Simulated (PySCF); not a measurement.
In(H)(F)2(HOMe) (CH5F2InO), SMILES CO.[F][InH][F] (of its parts, which are bonded in the computed structure), neutral, multiplicity 1.

Geometry: PBE-D3(BJ)/def2-SVP. The structure was generated by enumeration; whether it is a known compound was not checked. The def2 effective core potentials stand for the cores of In; spin–orbit coupling is left out.

Method: PBE-D3(BJ)/def2-SVP in PySCF.

Frequencies are harmonic and unscaled.

```csv
mode,ν (cm⁻¹),IR (km/mol),moving atoms (share of kinetic energy)
1,113,10.3,"F 46 %, C 23 %, H 20 %"
2,118,4.9,"F 67 %, H 12 %, C 11 %"
3,134,1.1,H 91 %
4,153,25.4,"F 65 %, C 14 %, H 9 %"
5,178,8.9,"C 31 %, In 21 %, O 18 %, H 17 %, F 13 %"
6,234,16.7,"O 46 %, F 29 %, H 15 %"
7,292,42.4,"O 73 %, H 11 %, In 10 %"
8,390,90.6,H 91 %
9,408,61.4,H 90 %
10,529,32.8,"F 84 %, In 11 %"
11,571,32.0,"F 85 %, In 13 %"
12,900,171.6,H 93 %
13,1016,89.4,"C 48 %, O 44 %"
14,1104,49.2,"H 85 %, C 11 %"
15,1144,1.9,"H 77 %, C 18 %"
16,1345,64.6,"H 85 %, C 9 %"
17,1410,0.6,"H 89 %, C 10 %"
18,1416,10.4,H 96 %
19,1442,8.2,H 97 %
20,1827,65.3,H 99 %
21,2968,48.5,H 97 %
22,3070,3.5,"H 90 %, C 10 %"
23,3088,14.6,"H 90 %, C 10 %"
24,3253,291.5,H 94 %
```
